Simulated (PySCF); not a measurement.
**Radial density of Fr(57+) (francium, charge +57)**

r2SCAN0, [Ar] 3d10 4s2, closed-shell 1S. Calculation: PySCF 2.14, in an even-tempered Gaussian basis (18 s from 8.6 bohr⁻², ratio 2.5; 14 p from 11 bohr⁻², ratio 2.5; 7 d from 20 bohr⁻², ratio 2.5; 4 f from 49 bohr⁻², ratio 2.7; 4 g from 74 bohr⁻², ratio 2.7); the spin-free X2C one-electron Hamiltonian (Gaussian nucleus).

```csv
r (bohr),4πr²ρ (e/bohr)
0.0116,122.5
0.0195,105.9
0.0328,143.4
0.0552,153.8
0.0929,121.1
0.156,125.3
0.263,27.13
0.442,3.559
0.744,0.02042
```

Densities and radii are taken from the X2C orbitals without a picture-change correction, which distorts them close to the nucleus.

Spin-orbit coupling, which splits the p, d and f shells strongly at this Z, is absent.
